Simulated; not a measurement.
Consider the formal exchange of groups at a C–C bond: `CC(=O)CC(C)=O` + `C1=CCC=C1` → `CC1C=CC=C1` + `CC(=O)CC=O`.

Calculated with an electronic-structure code (gas phase, PBE0-D4/def2-TZVP geometries, no zero-point term in ΔE). CBS: MP2 limit from def2 TZ/QZ plus the TZ coupled-cluster correction, frozen cores. DFT in def2-TZVPP. One conformer a species, not always the lowest.

```
        species  CAM-B3LYP energy (Eh)
`CC(=O)CC(C)=O`             -345.77593
    `C1=CCC=C1`             -194.05889
   `CC1C=CC=C1`             -233.36245
   `CC(=O)CC=O`             -306.45854
```

Question: Work out ΔE.

Answer: ΔE = (-233.36245) + (-306.45854) − (-345.77593) − (-194.05889) = 0.01383 Eh = +8.7 kcal/mol. CCSD(T)/CBS gives +7.9 kcal/mol.

Largest T1 diagnostic among the species: 0.015.

Leaving LDA and LC-ωPBE aside and taking each functional with its dispersion term where it has one, the values, not all of them listed here, spread over 1.6 kcal/mol, from B2PLYP to r2SCAN-D4. LDA lies +1.5 kcal/mol from PBE without D4. At CCSD(T), def2-SVP lies −0.9 kcal/mol from the extrapolated value and def2-TZVPP −0.3 kcal/mol.

Wall times of runs on species here: CCSD(T)/def2-TZVPP single point (4 runs), 67 s to 19 min each. They ran on 2 to 8 threads of various AMD EPYC, Arm Neoverse and Intel Xeon processors (where recorded). Some shared hosts; development build.
